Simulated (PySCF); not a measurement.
A series of related molecules.

All values: CAM-B3LYP/def2-SVPD (PySCF) at PBE0-D3(BJ)/def2-SVP geometries, gas phase, one conformer each. Core orbitals are frozen in the response; Δα² is half the sum of the squared differences of the principal polarisabilities. The calculation is non-relativistic, for germanium too.

Problem. Rank by polarisability anisotropy Δα, lowest first.
A. `[NH2:1][CH2:2][GeH2:3][SH:4]` with H–N1–C2–Ge3 165° and -75°, N1–C2–Ge3–S4 -43°, C2–Ge3–S4–H 22°
B. `[CH3:1][NH:2][GeH2:3][SH:4]` with C1–N2–Ge3–S4 56°, N2–Ge3–S4–H 70°
C. `[SiH3:1][S:2][GeH2:3][SH:4]` with Si1–S2–Ge3–S4 46°, S2–Ge3–S4–H 57°
D. `[CH:1]#[C:2][GeH2:3][SH:4]` with C2–Ge3–S4–H -57°
E. `[SiH3:1][NH:2][GeH2:3][SH:4]` with Si1–N2–Ge3–S4 -62°, N2–Ge3–S4–H -64°

Solution. A (2.40 Å³), B (2.72 Å³), E (3.18 Å³), C (3.97 Å³), D (4.45 Å³).

Problem. Rank by HOMO energy, highest first.
A. `[GeH2]([O][SiH3])[SH]`
B. `[CH3][GeH2][SH]`
C. `[NH]([GeH2][SH])C`
D. `[SiH3][S][GeH2][SH]`

Solution. C (-8.19 eV), B (-8.49 eV), D (-8.67 eV), A (-9.09 eV).

Problem. Rank by vertical ionisation energy (ΔSCF), lowest first.
A. `N[CH2][GeH2][SH]`
B. `C#[C][GeH2][SH]`
C. `[SiH3][O][GeH2][SH]`
D. `N[C](=O)[GeH2][SH]`
E. `[SiH3][S][GeH2][SH]`

Solution. A (9.04 eV), D (9.20 eV), E (9.39 eV), B (9.72 eV), C (10.03 eV).

All values together:

| SMILES | formula | μ (D) | HOMO (eV) | LUMO (eV) | α (Å³) | Δα (Å³) | electrons | α per electron (Å³) | ΔSCF removal energy (eV) |
| --- | --- | --- | --- | --- | --- | --- | --- | --- | --- |
| [SiH3][S][GeH2][SH] | GeH6S2Si | 0.35 | -8.67 | 0.17 | 15.02 | 3.97 | 84 | 0.179 | 9.39 |
| C[S][GeH2][SH] | CH6GeS2 | 0.58 | -8.28 | 0.33 | 12.99 | 3.39 | 76 | 0.171 | 9.06 |
| N[CH2][GeH2][SH] | CH7GeNS | 3.54 | -8.15 | 0.84 | 11.22 | 2.40 | 68 | 0.165 | 9.04 |
| C#[C][GeH2][SH] | C2H4GeS | 1.40 | -8.78 | 0.27 | 10.98 | 4.45 | 64 | 0.172 | 9.72 |
| O=[CH][GeH2][SH] | CH4GeOS | 2.81 | -8.70 | -0.72 | 10.11 | 3.14 | 66 | 0.153 | 9.67 |
| [SiH3][O][GeH2][SH] | GeH6OSSi | 0.95 | -9.09 | 0.57 | 12.03 | 2.30 | 76 | 0.158 | 10.03 |
| [CH3][GeH2][SH] | CH6GeS | 1.96 | -8.49 | 0.80 | 9.93 | 2.54 | 60 | 0.165 | 9.46 |
| O[B](O)[GeH2][SH] | BGeH5O2S | 4.82 | -8.14 | -0.09 | 11.40 | 3.28 | 74 | 0.154 | 9.06 |
| N[C](=O)[GeH2][SH] | CH5GeNOS | 3.02 | -8.41 | 0.17 | 11.55 | 2.30 | 74 | 0.156 | 9.20 |
| C[NH][GeH2][SH] | CH7GeNS | 1.67 | -8.19 | 0.74 | 11.10 | 2.72 | 68 | 0.163 | 8.92 |
| [SiH3][NH][GeH2][SH] | GeH7NSSi | 1.93 | -8.59 | 0.59 | 13.00 | 3.18 | 76 | 0.171 | 9.33 |

Conformers: `[SiH3:1][S:2][GeH2:3][SH:4]` with Si1–S2–Ge3–S4 46°, S2–Ge3–S4–H 57°; `[CH3:1][S:2][GeH2:3][SH:4]` with C1–S2–Ge3–S4 56°, S2–Ge3–S4–H 58°; `[NH2:1][CH2:2][GeH2:3][SH:4]` with H–N1–C2–Ge3 165° and -75°, N1–C2–Ge3–S4 -43°, C2–Ge3–S4–H 22°; `[CH:1]#[C:2][GeH2:3][SH:4]` with C2–Ge3–S4–H -57°; `[O:1]=[CH:2][GeH2:3][SH:4]` with O1–C2–Ge3–S4 2°, C2–Ge3–S4–H -2°; `[SiH3:1][O:2][GeH2:3][SH:4]` with Si1–O2–Ge3–S4 27°, O2–Ge3–S4–H 71°; `[CH3:1][GeH2:2][SH:3]` with C1–Ge2–S3–H -65°; `[OH:1][B:2]([OH:3])[GeH2:4][SH:5]` with H–O1–B2–O3 1°, O1–B2–O3–H 0°, O1–B2–Ge4–S5 37°, B2–Ge4–S5–H -33°; `[NH2:1][C:2](=[O:3])[GeH2:4][SH:5]` with N1–C2–Ge4–S5 -83°, C2–Ge4–S5–H -55°; `[CH3:1][NH:2][GeH2:3][SH:4]` with C1–N2–Ge3–S4 56°, N2–Ge3–S4–H 70°; `[SiH3:1][NH:2][GeH2:3][SH:4]` with Si1–N2–Ge3–S4 -62°, N2–Ge3–S4–H -64°.

Problem. By how much does the ΔSCF value exceed −ε(HOMO) over the species that have both?

Solution. By 0.72 to 0.97 eV, 0.85 eV on average, over 11 species.

Run times: 11 timed runs behind this (TDDFT CAM-B3LYP/def2-SVPD; inputs of 8 to 11 atoms) needed 28 s to 2.1 min of wall time each (median 81 s), on one thread (processor not recorded).
